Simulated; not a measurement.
Q: These are the eigenvalues of the occupied orbitals of an atom or ion with whole-number occupations (hartree). Calculated with a radial shooting solver on a logarithmic mesh with Libxc functionals: non-relativistic Kohn-Sham, LB94 model potential, spin-polarised, spherical densities, point nucleus.

| orbital | eigenvalue |
|---|---|
| 1s up | -4404.553 |
| 1s down | -4404.552 |
| 2s up | -989.0173 |
| 2s down | -988.9636 |
| 2p up | -970.1862 |
| 2p down | -969.9320 |
| 3s up | -412.8155 |
| 3s down | -412.0766 |
| 3p up | -405.3792 |
| 3p down | -404.7492 |

Which element is it, and in what charge state? The configuration may be excited. Open shells, if any, are filled with parallel spins first.

A: Z = 97, berkelium, charge +81: Bk81+ in [Ne] 3s2 3p4. The list shows which subshells hold electrons but not how many an open one holds; the 1s level, -4404.6 hartree, gives Z - s = 93.9 by -(Z - s)^2/2, which with screening narrows Z to a few neighbours, and the depths of the outer levels then fix element, charge and occupations together.

The run behind this took 0.11 s of wall time on one thread (processor not recorded).
